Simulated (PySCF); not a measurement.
A series of derivatives of C[SiH]1[SiH](Cl)[SiH2][SiH]1Cl

Parent skeleton `[CH3:1][SiH:2]1[SiH:3]([Cl:4])[SiH2:5][SiH:6]1[Cl:7]`; one hydrogen on atom 5 is replaced by X. Hydrogens on one atom are averaged.

How the numbers were obtained: σ from GIAO-PBE0/pcSseg-1, geometry from GFN2-xTB, in PySCF (one averaged value for each set of equivalent atoms, one conformer, gas phase, no relativistic terms).

References, each an isolated molecule treated in the same way: TMS for 13C, 29Si, 1H; 35Cl vs HCl.

Parent (X = H): C1 -8.3, Si2 -24.2, Si3 7.1, Cl4 -91.3, Si5 -78.4, Si6 7.1, Cl7 -91.3, H(C1) 0.22, H(Si2) 5.11 ppm. Effects are Δδ = δ(X) − δ(H), positive for deshielding.

Known members:
| X | C1 | Si2 | Si3 | Cl4 | Si5 | Si6 | Cl7 | H(C1) | H(Si2) |
| --- | --- | --- | --- | --- | --- | --- | --- | --- | --- |
| NHCH3 | -0.7 | -18.9 | -3.6 | -17.6 | +58.6 | -3.6 | -17.6 | -0.13 | -0.30 |
| N=CH2 | -0.4 | -13.8 | -3.0 | -11.4 | +37.2 | -3.0 | -11.4 | -0.07 | -0.18 |
| OH | +0.4 | -13.0 | -4.1 | -21.3 | +94.3 | -8.1 | -11.5 | +0.25 | -0.12 |

Four more derivatives gave (Δδ, ppm):
| compound | C1 | Si2 | Si3 | Cl4 | Si5 | Si6 | Cl7 | H(C1) | H(Si2) |
| --- | --- | --- | --- | --- | --- | --- | --- | --- | --- |
| 1 | +0.2 | -10.2 | -8.0 | +0.4 | +86.5 | -4.8 | -9.2 | +0.32 | -0.21 |
| 2 | +0.1 | -8.4 | +1.0 | +5.9 | +23.1 | +1.0 | +5.9 | +0.51 | -0.17 |
| 3 | +0.3 | -6.9 | -2.5 | -5.0 | +50.3 | -1.6 | -14.4 | +0.26 | -0.13 |
| 4 | -0.5 | -5.1 | -6.5 | +3.3 | +53.6 | -4.5 | -15.7 | +0.35 | -0.12 |

Q: Their substituents are CH2Cl, Cl, PH2, vinyl. Which is which?

A: 1: X = Cl (C[Si@H]1[Si@@H](Cl)[Si@@H](Cl)[Si@@H]1Cl); 2: X = PH2 (C[Si@H]1[Si@@H](Cl)[Si@H](P)[Si@H]1Cl); 3: X = vinyl (C=C[Si@H]1[Si@@H](Cl)[Si@H](C)[Si@@H]1Cl); 4: X = CH2Cl (C[Si@H]1[Si@@H](Cl)[Si@@H](CCl)[Si@@H]1Cl).

Cost: 8 timed runs behind this (PBE0/pcSseg-1 NMR shielding; inputs of 15 to 20 atoms) needed 40 s to 2.7 min of wall time each (median 1.8 min), on one thread of Arm Neoverse N1 or Arm Neoverse V2. The hosts were shared with other jobs, which can slow a run.
